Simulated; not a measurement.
Input (RPA@PBE/cc-pV(T+d)Z): A basis named .json is the Basis Set Exchange file of that set.

Input:
```yaml
crystal:
  periodic: [false, false, false]
  atoms:
    - {symbol: Si, position_ang: [0.08877179, -0.47505642, 0.00414295]}
    - {symbol: O, position_ang: [-0.20624850, 1.10372528, -0.00962554]}
    - {symbol: H, position_ang: [-1.10586674, -1.33436007, -0.00895570]}
    - {symbol: H, position_ang: [1.51304961, -0.84465226, 0.02795877]}
basis:
  gaussian:
    orbitals: cc-pV_T+d_Z.json
hamiltonian:
  xc: pbe
total_charge: 1
magnetization: {spin_polarized: true, initial_magnetization: 1}
correlation: {method: rpa, electrons: outside_noble_gas}
```

End of the output:

```
WARN dft: RAYON_NUM_THREADS=1 ignored (pool sized by the plan → 1); use --threads N
Functional definition: PBE
integrals: 0.05 GiB planned
570 factors; integrals over basis functions are off by at most 1.5e-3 eV
mean field: 0.23 GiB planned
mean field evaluation 1: about -9909.3193 eV, gradient 8.9e1 eV
mean field evaluation 2: about -9909.3102 eV, gradient 8.9e1 eV
mean field evaluation 4: about -9927.9867 eV, gradient 4.3e1 eV
mean field evaluation 8: about -9941.1712 eV, gradient 8.4e-1 eV
mean field evaluation 16: about -9941.1712 eV, gradient 6.8e-5 eV
mean field evaluation 32: about -9941.1585 eV, gradient 3.2e-1 eV
mean field evaluation 64: about -9870.9857 eV, gradient 4.5e1 eV
mean field -9941.17119591 eV, -365.3313030818 hartree, gradient 7.5e-6 eV, S^2 0.755317; 3 other end points of the search recorded, 0 dependent functions left out
6 core orbitals not correlated
reference -9921.84954675 eV, -364.6212455720 hartree; 6, 5 occupied and 85, 86 virtual orbitals, 570 factors
Total energy: -9936.39283402 eV, -365.1557015212 hartree
```
